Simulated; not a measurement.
Lu I, 71 electrons, occupied as [Kr] 4d10 4f14 5s2 5p5.5 5d1.5 6s2 (fractional occupations, a model configuration).

Calculated with a radial shooting solver on a logarithmic mesh with Libxc functionals: scalar-relativistic Kohn-Sham, PBEsol, spin-polarised, spherical densities, finite nucleus; open shells are filled with parallel spins first (spin-orbit coupling, left out, can overturn this in heavy ions); Fermi nuclear charge, rms radius 5.37 fm.

Energy parts (hartree):
| part | energy |
|---|---|
| total | -14556.4743 |
| kinetic | 15899.5763 |
| electron-nucleus | -35868.2410 |
| Hartree | 5707.7792 |
| exchange-correlation | -295.5889 |

Orbitals (lengths in bohr, moments of r in powers of bohr; <r^-3> diverges for s and p1/2):
orbital  occ.  eigenvalue (hartree)      <r>      <r^2>   <1/r>  <r^-3>
1s up       1             -2322.671  0.01933  0.0005125   82.16       -
1s down     1             -2322.670  0.01933  0.0005125   82.16       -
2s up       1             -395.4555  0.08186   0.007924   19.17       -
2s down     1             -395.4534  0.08186   0.007924   19.17       -
2p up       3             -348.0212  0.07293   0.006496   17.55   16850
2p down     3             -348.0190  0.07293   0.006496   17.55   16850
3s up       1             -89.64992   0.2127    0.05172   7.088       -
3s down     1             -89.64927   0.2127    0.05172   7.088       -
3p up       3             -75.40987   0.2124    0.05228   6.587    3696
3p down     3             -75.40903   0.2124    0.05228   6.587    3696
3d up       5             -58.28498   0.1925    0.04345   6.236   483.4
3d down     5             -58.28358   0.1925    0.04345   6.236   483.4
4s up       1             -17.87840   0.4781     0.2582   3.000       -
4s down     1             -17.87661   0.4781     0.2582   3.000       -
4p up       3             -13.20431   0.5080     0.2938   2.734   843.5
4p down     3             -13.20241   0.5080     0.2937   2.734   843.5
4d up       5              -7.10288   0.5478     0.3485   2.420   93.12
4d down     5              -7.10011   0.5476     0.3482   2.420   93.16
5s up       1              -2.30532    1.169      1.540   1.136       -
5s down     1              -2.27513    1.166      1.531   1.140       -
5p up       3              -1.22189    1.389      2.196  0.9409   107.2
5p down   2.5              -1.18438    1.384      2.181  0.9453   108.6
4f up       7              -0.41147   0.7236     0.6963   1.827   13.88
4f down     7              -0.40205   0.7171     0.6803   1.836   14.00
6s up       1              -0.18925    3.508      14.01  0.3589       -
6s down     1              -0.16307    3.636      15.10  0.3456       -
5d up     1.5              -0.09737    2.632      8.664  0.5106   3.630
5d down     0              -0.06095    2.845      10.42  0.4850   3.307
6p up       0              -0.05488    5.082      30.04  0.2475   6.000
6p down     0              -0.04148    5.432      34.57  0.2312   4.873

The highest occupied level is 5d up at -2.650 eV. The electron density at the nucleus is 1.175e+06 e/bohr^3 (large components only). Summed over all electrons, <r^2> = 73.53 bohr^2, which gives a Langevin (diamagnetic) susceptibility term of -58.2 x 10^-6 cm^3/mol. The spin density at the nucleus is -0.292 e/bohr^3 (1s -0.410, 2s -0.084, 3s 0.308, 4s 0.233, 5s -5.674, 6s 5.333). The density falls to 0.001 e/bohr^3 at r = 5.03 bohr.

Cost: the run behind this took 0.35 s (wall time) on one thread (processor not recorded).
